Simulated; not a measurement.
Polarisability of the californium ion Cf+, [Rn] 5f10 7s1, at imaginary frequency. Method: scalar-relativistic Kohn-Sham, LB94 model potential, spin-unpolarised, spherical densities, finite nucleus; Fermi nuclear charge, rms radius 5.84 fm (estimated from 0.836 A^(1/3) + 0.57 fm); computed with a radial shooting solver on a logarithmic mesh with Libxc functionals. Response by self-consistent Sternheimer equations with the Hartree and adiabatic LDA kernel, the relativistic mass of each level held fixed and spin-orbit coupling left out.

| w (hartree) | alpha1(iw) (bohr^3) |
|---|---|
| 0.00266 | 36.96 |
| 0.0143 | 36.83 |
| 0.0360 | 36.09 |
| 0.0697 | 33.94 |
| 0.118 | 29.69 |
| 0.186 | 23.73 |
| 0.280 | 17.65 |
| 0.413 | 12.75 |
| 0.605 | 9.208 |
| 0.892 | 6.586 |
| 1.35 | 4.465 |
| 2.12 | 2.716 |
| 3.59 | 1.390 |
| 6.94 | 0.5320 |
| 17.5 | 0.1186 |

Static values: alpha1 = 36.97 bohr^3 (5.478 angstrom^3; uncoupled 66.20). C6 = 314.4, triple-dipole C9 = 7538 atomic units. One-pole (London) frequency 4 C6 / (3 alpha1^2) = 0.307 hartree, against 0.513 for minus the highest occupied eigenvalue.

Run time: the calculation behind this took 1.3 s on one thread (processor not recorded).
